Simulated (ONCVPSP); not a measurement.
# curium (Cm): one change to an ONCV potential, before and after

Cm, optimised norm-conserving Vanderbilt (ONCV), made with ONCVPSP 4.0.1 (BLYP, scalar-relativistic). Core [Xe] 4f14 5d10, reference 5f7 6s2 6p6 6d1 7s1 7p1. Waves: 6s+7s: rc 2.35 bohr, ncon 3, nbas 8, qcut 6.3 1/bohr, 2 projectors; 6p+7p: rc 2.90 bohr, ncon 4, nbas 9, qcut 4.7 1/bohr, 2 projectors; 6d: rc 3.45 bohr, ncon 3, nbas 8, qcut 3.9 1/bohr, 2 projectors, debl 3.4 Ha; 5f: rc 1.35 bohr, ncon 4, nbas 8, qcut 14.9 1/bohr, local. Local part: the f channel. Core correction: polynomial model core, fcfact 0.55.

Change: all radii but the core radius scaled by about 1.33 (s 3.12, p 3.86, d 4.60, f 1.80 bohr).

Cutoffs: the cutoffs (Ha) at which the residual kinetic energy of the hardest occupied pseudo-wave falls to 1 and 0.1 mHa per electron; they do not see the model core or the augmentation charge, which bear on the density cutoff. Errors are all-electron minus pseudo energies relative to the spin-unpolarised reference configuration.

Q: What does the change do?

A: The potential gets softer (70 Ha and 81 Ha → 60 Ha and 69 Ha); the bound ghosts move from p, s to d, p, s; of the 4 tests that both files solve, the error grows in 4 and shrinks in 0 by more than 15 % and 0.3 meV (median size 7.1 → 37.6 meV). A larger radius leaves more room for a smooth pseudo-wave, so fewer plane waves are needed. More of the atom is replaced by a form fitted at one configuration, so other configurations suffer.

```tsv
quantity	base	changed
cutoff, loose	70 Ha	60 Ha
cutoff, tight	81 Ha	69 Ha
loose cutoff by channel	s 12 Ha, p 6.2 Ha, d 5.0 Ha, f 70 Ha	s 7.5 Ha, p 5.7 Ha, d 4.2 Ha, f 60 Ha
bound ghosts	s, p	s, p, d
GHOST(+) flags under 300 eV	d at 109.3 eV	d at 98.7 eV
error for 5f7 6s2 6p6 6d1 7s2 7p0, meV [ΔE -3.57 eV]	+1.5	-5.3
error for 5f7 6s2 6p6 6d1 7s1 7p0, meV [ΔE 3.51 eV]	-2.6	-6.2
error for 5f7 6s2 6p6 6d1 7s0 7p0, meV [ΔE 16.43 eV]	-12	-69
error for 5f6 6s2 6p6 6d2 7s1 7p0, meV [ΔE 10.20 eV]	-33	-238
rms error of d²Exc/dni dnj with the model core, mHa	0.85	1.23
```

 A true bound ghost makes a file unfit for plane-wave use even where its test errors are small: the radial tests pick states by their node count and pass the ghost by.

Timing: of two timed runs behind this, the shorter took 5.3 s of wall time and the longer 6 s, on one thread (processor not recorded).
